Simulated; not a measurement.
Es3+, configuration [Hg] 5f10 6p5 7p1 (not the ground configuration). Method: Dirac Kohn-Sham, PBEsol, spin-unpolarised, spherical densities, finite nucleus; open shells fill j = l - 1/2 first; Fermi nuclear charge, rms radius 5.85 fm (estimated from 0.836 A^(1/3) + 0.57 fm); computed with a radial shooting solver on a logarithmic mesh with Libxc functionals.

Normalised radial functions P(r) = r R(r) (large component), r in bohr:

```
   r/bohr * 6p1/2 (the largest magnitude, 1, reaches the edge; | marks zero)
0.0006925                             *
0.0009537                             *
 0.001303                             |*
 0.001794                             |*
 0.002451                             |*
 0.003349                             |*
 0.004611                             | *
   0.0063                             |  *
 0.008676                             |  *
  0.01185                             |   *
  0.01619                             |    *
   0.0223                             |    *
  0.03046                             |   *
  0.04195                             |*
  0.05731                          *  |
   0.0783                      *      |
   0.1078                       *     |
   0.1473                             | *
   0.2029                             |         *
   0.2771                             |     *
   0.3786                    *        |
   0.5214               *             |
   0.7123                             |*
    0.981                             |                     *
     1.34                             |                          *
    1.831                             |                 *
    2.521                             |      *
    3.445                             |*
    4.744                             *
     6.48                             *
    8.853                             *
```

6p1/2: eigenvalue -68.469 eV, 4 radial nodes at r = 0.0460, 0.137, 0.316, 0.702 bohr, <r> = 1.39 bohr, 90 % of the charge inside 1.98 bohr.

Cost: the calculation behind this needed 0.31 s of wall time on one thread (processor not recorded).
